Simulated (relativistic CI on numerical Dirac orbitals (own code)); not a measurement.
Mc XLIV: sensitivity of the levels to the model

Base calculation: Dirac-Coulomb-Breit CI, KLI orbitals optimised for each configuration, a model potential for QED, unscaled Slater integrals.

Configurations in the expansion (outside the closed core [Kr] 4d10 4f14): 5s2 5p6 5d4, 5s2 5p6 5d3 5f, 5s2 5p5 5d5, 5s2 5p6 5d3 5g, 5s2 5p6 5d3 6s, 5s2 5p5 5d4 5f, 5s 5p6 5d5, 5s2 5p6 5d2 5f 6s, 5s2 5p6 5d3 6p, 5s2 5p5 5d4 5g, 5s 5p6 5d4 5f, 5s2 5p6 5d2 5f 5g, 5s2 5p6 5d2 6s 6p, 5s2 5p6 5d3 6d, 5s2 5p6 5d3 7s, 5s2 5p6 5d2 6s2, 5s2 5p6 5d 5f 6s2, 5s2 5p6 5d 5g 6s2, 5s2 5p5 5d2 5f 6s2, 5p6 5d6, 5p5 5d7, 5p5 5d6 5f. Double excitations out of closed p, d and f shells are left out; levels of such configurations are missing from the list, as are those of other unlisted configurations, and high levels can miss mixing partners. These lack a partner that the ground configuration has and come out too high: 5s2 5p5 5d4 5g.

Variants: (1) QED terms removed; (2) only the first configuration. Shifts of the energy above 5s2 5p6 5d4 3P_0, in cm⁻¹, for the lowest level and the first level of each name with at least 55 % of one term (blank where a level changes its place among those of its configuration and J or its character, or is not in the variant):

| Level | Base | Δ(1) | Δ(2) |
| --- | --- | --- | --- |
| 5s2 5p6 5d4 3P_0 | 0 | 0 | 0 |
| 5s2 5p6 5d4 5D_0 | 728336 | -1250 | +816 |
| 5s2 5p6 5d4 3H_5 | 752437 | -1247 | +5514 |
| 5s2 5p6 5d4 1I_6 | 762574 | -1247 | +6647 |
| 5s2 5p6 5d4 1S_0 | 930064 | -1259 | -1016 |
| 5s2 5p6 5d4 3G_5 | 1138871 | -1875 | +5071 |
| 5s2 5p6 5d4 3H_6 | 1140820 | -1876 | +6049 |
| 5s2 5p6 5d4 3P_1 | 1211041 | -1870 | +1206 |
| 5s2 5p6 5d4 1G_4 | 1215132 | -1871 | +1516 |

At this charge energies of transitions that change n are usually good to better than 1 %, and those within a shell (Δn = 0) to a few per cent.

Ionisation energy from the two ground configurations alone: base 1680.98 eV.

LS names give the leading component of a level, which can be under half, so a name can repeat, a term be missing and a line seem to break the LS rules.

Run times: 3 timed runs behind this took 0.12 to 18 s of wall time each, on one thread of Intel Xeon Platinum 8488C (Sapphire Rapids). The hosts were shared, so the times are rough.
